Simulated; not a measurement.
Compare A (`CC[SiH2][GaH2]`) with its isomer B (`[SiH3]C[CH2][GaH2]`).

Gas-phase electronic energies from the program, PBE0-D4/def2-TZVP geometries. CCSD(T)/CBS is the MP2 limit (def2-TZVPP, def2-QZVPP) plus CCSD(T) − MP2 in def2-TZVPP, frozen cores. DFT in def2-TZVPP. B3LYP here is the variant with VWN-RPA as its local correlation; programs differ in this. For Ga outer-core shells are correlated without core-valence functions, which leaves a few kJ/mol of doubt a bond. Scalar relativity is left out up to krypton. Each species was taken in one conformer, which may not be the lowest.

(1) Which isomer does CCSD(T)/CBS put lower? Give the gap. (Best estimate.)

(2) Give E(B) − E(A) in kcal/mol with B3LYP, BLYP-D4, MP2/def2-TZVPP, CCSD(T)/def2-SVP, r2SCAN-D4, ωB97M-V, PBE-D4. (Best estimate.)

(3) Does the order hold for the free energy at 298.15 K (harmonic terms from PBE0-D4)? (Estimate.)

Largest T1 diagnostic: 0.012.

Answers

(1) The program gave: A, by 5.7 kcal/mol.

(2) The program gave: B3LYP 9.1, BLYP-D4 7.8, MP2/def2-TZVPP 4.3, CCSD(T)/def2-SVP 7.7, r2SCAN-D4 6.9, ωB97M-V 6.1, PBE-D4 8.1. None reverses the order clearly.

(3) The calculation gave: Yes: G(B) − G(A) = +5.6 kcal/mol, for one conformer each.

From BLYP to BHLYP (50 % exact exchange), in def2-TZVPP and without D4, E(B) − E(A) moves by −0.9 kcal/mol. Leaving LDA and LC-ωPBE aside and taking each functional with its dispersion term where it has one, the values spread over 2.0 kcal/mol, from ωB97M-V to PBE-D4. LDA lies −3.9 kcal/mol from PBE without D4.

Wall-clock times of runs on species here (13 atoms): BLYP-D4/def2-TZVPP single point (2 runs), 1.3 to 3 s each; r2SCAN-D4/def2-TZVPP single point (2 runs), 2.9 to 7.5 s each; wB97M-V/def2-TZVPP single point (2 runs), 7 to 17 s each; CCSD(T)/def2-TZVPP single point (2 runs), 64 s to 4.9 min each. They ran on 4 threads of Arm Neoverse V1 or Intel Xeon 6975P-C. The hosts were shared, so the times are rough. The program was a development build.
